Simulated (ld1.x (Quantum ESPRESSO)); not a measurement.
Pseudopotential generation for Sm (Z = 62): RRKJ, PBE, fully relativistic.

- Element: Sm
- Generator: ld1.x (Quantum ESPRESSO) 7.5
- Type: norm-conserving RRKJ (Kleinman–Bylander form)
- Functional: PBE
- Relativity: fully relativistic
- Frozen core: [Kr] 4d10 4f6
- Valence charge: 10
- Reference configuration: 5s2 5p6 5d0 6s2 6p0
- Partial waves: 5p (bound): rc 2.45 bohr; 5d (bound, empty): rc 3.80 bohr; 5s (bound): rc 1.65 bohr
- Local potential: the s channel
- Core correction: none
- rho0: 0.005

Open shells are filled in proportion to 2j + 1 (rel_dist='average').

Occupied shells without a wave of their own: 6s. They enter only through the test configuration that unscreens the potential.

All-electron outer shells of the reference configuration (PBE, scalar-relativistic, ld1.x):

```
shell  level (eV)  outermost node (bohr)  outermost maximum (bohr)
   4d     -128.80                   0.28                      0.59
   5s      -43.27                   0.69                      1.27
   5p      -23.23                   0.73                      1.43
   6s       -3.58                   1.70                      3.66
   4f       -2.47                      –                      0.61
   5d       -1.68                   0.84                      2.17
   6p       -1.21                   2.06                      4.94
```

Estimate the cutoffs (Ry, on a coarse ladder) from which the occupation-weighted sum of valence levels, in a spherical-Bessel basis at the reference potential, stays within 10 and 1 mRy of its value at 400 Ry.

50 Ry and 90 Ry.

Does the potential have ghost states?

Ghost state, extra bound levels that the all-electron valence spectrum of the same l lacks: p1/2 at -108.7 eV. A true bound ghost makes a file unfit for plane-wave use.

Which valence shell sets the plane-wave cutoff?

5s: its level needs 80 Ry to come within 1 mRy, against 45 Ry for 6s.

Tests: 5s2 5p6 5d0 6s1 6p0; 5s2 5p6 5d0 6s0 6p0; 5s2 5p6 5d0 6s1.5 6p0; 5s2 5p6 5d1 6s0 6p0; 5s2 5p6 5d1 6s1 6p0; 5s1 5p6 5d0 6s2 6p0; 5s2 5p6 5d0 6s0 6p1. Which has the largest error in its energy relative to the reference configuration, and how large is it?

5s1 5p6 5d0 6s2 6p0, with -490 meV (all-electron minus pseudo) on +48.68 eV.

The calculation behind this took 2.9 s on one thread (processor not recorded).
